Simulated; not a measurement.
Species: Ts16+. Configuration: [Rn] 5f14 6d(3/2: 1, 5/2: 0) (not the ground configuration). Calculated with a radial shooting solver on a logarithmic mesh with Libxc functionals: Dirac Kohn-Sham, BLYP, spin-unpolarised, spherical densities, finite nucleus; Fermi nuclear charge, rms radius 6.13 fm (estimated from 0.836 A^(1/3) + 0.57 fm).

X-ray form factor f0, the Fourier transform of the density (f0(0) = 101):

sin(theta)/lambda (1/angstrom),f0 (electrons)
0.05,100.588
0.1,99.373
0.15,97.422
0.2,94.835
0.25,91.737
0.3,88.266
0.4,80.744
0.5,73.209
0.6,66.272
0.8,55.047
1,47.008
1.25,39.896
1.5,34.669
2,26.855

Cost: the calculation behind this took 0.26 s (wall time) on one thread (processor not recorded).
